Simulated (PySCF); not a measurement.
## Telling isomers of C6H4F3N3 apart by NMR

- GIAO PBE0/pcSseg-1 shieldings
- geometry from GFN2-xTB
- program: PySCF
- one averaged value for each set of equivalent atoms, non-relativistic, one computed conformer, isolated molecule

Chemical shifts δ = σref − σ; 1H, 13C vs TMS, all at this level. Splittings of carbon signals by F and P are missing where no couplings were computed. Where no couplings were computed, multiplicities follow the n + 1 count of equivalent neighbours, and m marks all less simple cases (inequivalent or close neighbours, rings, F or P nearby). Shifts are as computed. Against solution values, carbons near 30 ppm lie about +3 ppm off and those near 130 ppm about +5 ppm. Of 1211 compounds with measured shifts, 218 miss one by over three times the rms of a fit or turn the order of signals round; such compounds aren't used in these exercises.

(1) Tabulate the signals of `C#CCn1cc(C(F)(F)F)nn1`, `C#CCn1ncc(C(F)(F)F)n1`, `C=Cc1cnnnc1C(F)(F)F` and their relative energies.

(2) What is the quickest way to tell C#CCn1cc(C(F)(F)F)nn1 from C#CCn1ncc(C(F)(F)F)n1?

(3) What is the quickest way to tell C#CCn1cc(C(F)(F)F)nn1 from C=Cc1cnnnc1C(F)(F)F?

(4) What is the quickest way to tell C#CCn1ncc(C(F)(F)F)n1 from C=Cc1cnnnc1C(F)(F)F?

Results:

(1) 
```tsv
SMILES	carbon types	δC	δH	E rel. (kcal/mol)
C#CCn1cc(C(F)(F)F)nn1	3×C 2×CH 1×CH2	147.3, 131.3, 130.7, 83.8, 81.5, 40.9	8.21 (m, 1H), 5.33 (d, 2H), 2.06 (t, 1H)	7.2
C#CCn1ncc(C(F)(F)F)n1	3×C 2×CH 1×CH2	146.1, 139.1, 130.8, 83.6, 81.4, 46.3	7.97 (m, 1H), 5.30 (d, 2H), 1.95 (t, 1H)	2.9
C=Cc1cnnnc1C(F)(F)F	3×C 2×CH 1×CH2	149.9, 148.9, 137.3, 135.5, 131.9, 131.4	9.50 (s, 1H), 7.52 (m, 1H), 6.62 (m, 1H), 6.30 (m, 1H)	0.0
```

Energies are electronic energies at PBE0/pcSseg-1 on these geometries, without zero-point or thermal terms, each for the one conformer computed, which needn't be the lowest.

(2) Both give the same number of carbon signals, with the same numbers of each carbon type, so the positions decide. The first has an aromatic CH next to a ring nitrogen at 131.3 ppm, the second an aromatic CH next to a ring nitrogen at 139.1 ppm. Their most deshielded carbons lie at 147.3 and 146.1 ppm.

(3) Both give the same number of carbon signals, with the same numbers of each carbon type, so the positions decide. The first has a propargylic sp3 CH2 bonded to N at 40.9 ppm, the second a terminal =CH2 carbon at 135.5 ppm. Their most deshielded carbons lie at 147.3 and 149.9 ppm. In the proton spectra the most deshielded non-exchanging signals are 8.21 (m, 1H) and 9.50 (s, 1H).

(4) Both give the same number of carbon signals, with the same numbers of each carbon type, so the positions decide. The first has a propargylic sp3 CH2 bonded to N at 46.3 ppm, the second a terminal =CH2 carbon at 135.5 ppm. Their most deshielded carbons lie at 146.1 and 149.9 ppm. In the proton spectra the most deshielded non-exchanging signals are 7.97 (m, 1H) and 9.50 (s, 1H).

Timing: 3 timed runs behind this (PBE0/pcSseg-1 NMR shielding; inputs of 16 atoms) took 42 s to 2.6 min of wall time each, on one thread of Arm Neoverse V1 (where recorded). Some hosts were shared with other jobs.
